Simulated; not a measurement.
Results of a calculation; reference values are marked as such.
Species: Yb+. Configuration: [Xe] 4f14 6s1 (the NIST ground configuration). Code: a radial shooting solver on a logarithmic mesh with Libxc functionals. Model: Dirac Kohn-Sham, BLYP, spin-unpolarised, spherical densities, finite nucleus; Fermi nuclear charge, rms radius 5.3108 fm.

Unscreened Slater integrals over Kohn-Sham orbitals (cm^-1). Large and small components are both included.

\begin{tabular}{lr}
integral & value \\ \hline
F0(4f7/2,4f7/2) & 262980 \\
F2(4f7/2,4f7/2) & 120780 \\
F4(4f7/2,4f7/2) & 75038 \\
F6(4f7/2,4f7/2) & 53786 \\
F0(4f7/2,6s1/2) & 73105 \\
G3(4f7/2,6s1/2) & 2746.0 \\
F0(4f7/2,4f5/2) & 266230 \\
F2(4f7/2,4f5/2) & 122530 \\
F4(4f7/2,4f5/2) & 76173 \\
G2(4f7/2,4f5/2) & 122180 \\
G4(4f7/2,4f5/2) & 75961 \\
G6(4f7/2,4f5/2) & 54463 \\
F0(4f7/2,5p3/2) & 160360 \\
F2(4f7/2,5p3/2) & 52793 \\
G2(4f7/2,5p3/2) & 28377 \\
G4(4f7/2,5p3/2) & 21402 \\
F0(6s1/2,6s1/2) & 56097 \\
F0(6s1/2,4f5/2) & 73226 \\
G3(6s1/2,4f5/2) & 2593.9 \\
F0(6s1/2,5p3/2) & 69746 \\
G1(6s1/2,5p3/2) & 6098.9 \\
F0(4f5/2,4f5/2) & 269570 \\
F2(4f5/2,4f5/2) & 124360 \\
F4(4f5/2,4f5/2) & 77360 \\
F0(4f5/2,5p3/2) & 161240 \\
F2(4f5/2,5p3/2) & 52271 \\
G2(4f5/2,5p3/2) & 27406 \\
G4(4f5/2,5p3/2) & 20797 \\
F0(5p3/2,5p3/2) & 133170 \\
F2(5p3/2,5p3/2) & 71060 \\
\end{tabular}

Timing: the calculation behind this took 0.22 s of wall time on one thread (processor not recorded).
